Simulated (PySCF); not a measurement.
GeI, charge +1, singlet, at a GFN2-xTB geometry (a state made from the parent by changing its charge) (core potentials on I). Base run: DF-CAMB3LYP/def2-TZVP in PySCF.

The PySCF input:
```python
from pyscf import gto, scf, dft

mol = gto.M(
    atom='''
Ge   -0.000000   -0.000000   -1.525124
I     0.000000    0.000000    0.920829
''',
    basis='def2-tzvp',
    ecp={'I': 'def2-tzvp'},
    charge=1,
    spin=0,
    verbose=4,
)

mf = dft.RKS(mol)
mf.xc = 'camb3lyp'
mf = mf.density_fit(auxbasis='def2-universal-jkfit')
mf.kernel()
```

The base run was repeated with changes; each row names its change, and settings that it needs were set with it.

```json
[
 {"change": "base", "ΔE vs base (mEh)": "0.000", "grid points": "42600", "electrons on the grid": "56.00000"},
 {"change": "grids.atom_grid = (30, 110)", "ΔE vs base (mEh)": "14.230", "grid points": "4872", "electrons on the grid": "55.99900"},
 {"change": "grids.prune = dft.gen_grid.treutler_prune", "ΔE vs base (mEh)": "0.000", "grid points": "42768", "electrons on the grid": "56.00000"},
 {"change": "grids.radi_method = delley", "ΔE vs base (mEh)": "0.003", "grid points": "41088", "electrons on the grid": "56.00000"},
 {"change": "grids.prune = off", "ΔE vs base (mEh)": "0.000", "grid points": "80296", "electrons on the grid": "56.00000"},
 {"change": "grids.radi_method = mura_knowles", "ΔE vs base (mEh)": "0.000", "grid points": "38256", "electrons on the grid": "56.00000"},
 {"change": "grids.becke_scheme = stratmann", "ΔE vs base (mEh)": "-0.004", "grid points": "42600", "electrons on the grid": "56.00000"},
 {"change": "grids.atom_grid = (75, 302)", "ΔE vs base (mEh)": "-0.018", "grid points": "26152", "electrons on the grid": "56.00001"},
 {"change": "grids.level = 5", "ΔE vs base (mEh)": "-0.003", "grid points": "91560", "electrons on the grid": "56.00000"},
 {"change": "grids.level = 2", "ΔE vs base (mEh)": "-0.018", "grid points": "27088", "electrons on the grid": "56.00001"},
 {"change": "grids.level = 0", "ΔE vs base (mEh)": "14.136", "grid points": "5280", "electrons on the grid": "55.99908"}
]
```
